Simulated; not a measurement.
Reactions of `FC(F)(F)COB(Cl)Cl`.

Gas-phase electronic energies from the program, PBE0-D4/def2-TZVP geometries. CCSD(T)/CBS is the MP2 limit (def2-TZVPP, def2-QZVPP) plus CCSD(T) − MP2 in def2-TZVPP, frozen cores. This one scheme is used for every species. DFT in def2-TZVPP. def2 core potentials past Kr. For Br, Ga, I, Sn, Ti outer-core shells are correlated without core-valence functions, which leaves a few kJ/mol of doubt a bond. Scalar relativity is left out up to krypton. One conformer a species, not always the lowest. Close contacts that the SMILES don't draw, and that count in the energies: F···Al 2.03 Å in `[F][Al]([F])[O]CC(F)(F)F`.

```csv
reaction,CCSD(T)/CBS(def2) (kJ/mol)
`FC(F)(F)COB(Cl)Cl` + `[OH][SnH]([F])[F]` → `[F][SnH]([F])[O]C(F)(F)F` + `COB(Cl)Cl`,5
`FC(F)(F)COB(Cl)Cl` + `C[CH2][Al]([F])[F]` → `CCB(Cl)Cl` + `[F][Al]([F])[O]CC(F)(F)F`,-36
`FC(F)(F)COB(Cl)Cl` + `C[SiH2]O` → `C[SiH2]OC(F)(F)F` + `COB(Cl)Cl`,-2
`FC(F)(F)COB(Cl)Cl` + `F[SiH](F)F` → `F[Si](F)(F)B(Cl)Cl` + `OCC(F)(F)F`,150
`FC(F)(F)COB(Cl)Cl` + `ClBBr` → `ClB(Cl)Br` + `FC(F)(F)COBCl`,3
`FC(F)(F)COB(Cl)Cl` + HI → `ClB(Cl)I` + `OCC(F)(F)F`,69
`FC(F)(F)COB(Cl)Cl` + `[OH][Ti]([F])([F])[F]` → `FC(F)(F)C[O][Ti]([F])([F])[F]` + `OB(Cl)Cl`,?
`FC(F)(F)COB(Cl)Cl` + `C#N` → `N#CB(Cl)Cl` + `OCC(F)(F)F`,?
`FC(F)(F)COB(Cl)Cl` + `OBCl` → `FC(F)(F)COBCl` + `OB(Cl)Cl`,?
`FC(F)(F)COB(Cl)Cl` + `[Cl][GaH2]` → `ClB(Cl)Cl` + `FC(F)(F)C[O][GaH2]`,103
```

Task: Fill in the missing values. (Best estimate.)

Result: the program gave: `FC(F)(F)COB(Cl)Cl` + `[OH][Ti]([F])([F])[F]` → `FC(F)(F)C[O][Ti]([F])([F])[F]` + `OB(Cl)Cl`: -13.6 kJ/mol; `FC(F)(F)COB(Cl)Cl` + `C#N` → `N#CB(Cl)Cl` + `OCC(F)(F)F`: +92.6 kJ/mol; `FC(F)(F)COB(Cl)Cl` + `OBCl` → `FC(F)(F)COBCl` + `OB(Cl)Cl`: +3.0 kJ/mol.

Largest T1 diagnostic: 0.023, for `[OH][Ti]([F])([F])[F]`.

Wall-clock times of runs on species here (2 to 12 atoms): PBE0-D4/def2-TZVPP single point (26 runs), 0.3 to 13 s each on 2 to 4 threads, plus one NVIDIA H100 GPU for 6 of the runs; PBE0-D4/def2-TZVP vibrational analysis (22 runs), 3.6 s to 4.6 min each on 2 to 4 threads, plus one NVIDIA H100 GPU for 2 of the runs. They ran on various AMD EPYC and Arm Neoverse processors (where recorded). Some hosts and some GPUs were shared, so the times are rough. The program was a development build.
